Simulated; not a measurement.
Values are calculated unless marked as measured or tabulated.
Md III, 99 electrons, occupied as [Rn] 5f13. Level of theory: scalar-relativistic Kohn-Sham, BLYP, spin-polarised, spherical densities, point nucleus; open shells are filled with parallel spins first (spin-orbit coupling, left out, can overturn this in heavy ions) (a radial shooting solver on a logarithmic mesh with Libxc functionals).

Normalised radial functions P(r) = r R(r), r in bohr:

| r | 6p up |
|---|---|
| 0.0004954 | 0.0011 |
| 0.0007693 | 0.0021 |
| 0.001194 | 0.0042 |
| 0.001855 | 0.0083 |
| 0.00288 | 0.0162 |
| 0.004471 | 0.0310 |
| 0.006943 | 0.0571 |
| 0.01078 | 0.0983 |
| 0.01674 | 0.1490 |
| 0.02599 | 0.1762 |
| 0.04035 | 0.1086 |
| 0.06216 | -0.0891 |
| 0.09651 | -0.2403 |
| 0.1499 | 0.0086 |
| 0.2327 | 0.3338 |
| 0.3613 | -0.1121 |
| 0.561 | -0.4599 |
| 0.871 | 0.3583 |
| 1.352 | 0.9384 |
| 2.1 | 0.5933 |
| 3.261 | 0.1501 |
| 5.063 | 0.0118 |

6p up: eigenvalue -40.241 eV, 4 radial nodes at r = 0.0524, 0.149, 0.337, 0.747 bohr, <r> = 1.57 bohr, 90 % of the charge inside 2.29 bohr.

The calculation behind this took 0.43 s on one thread (processor not recorded).
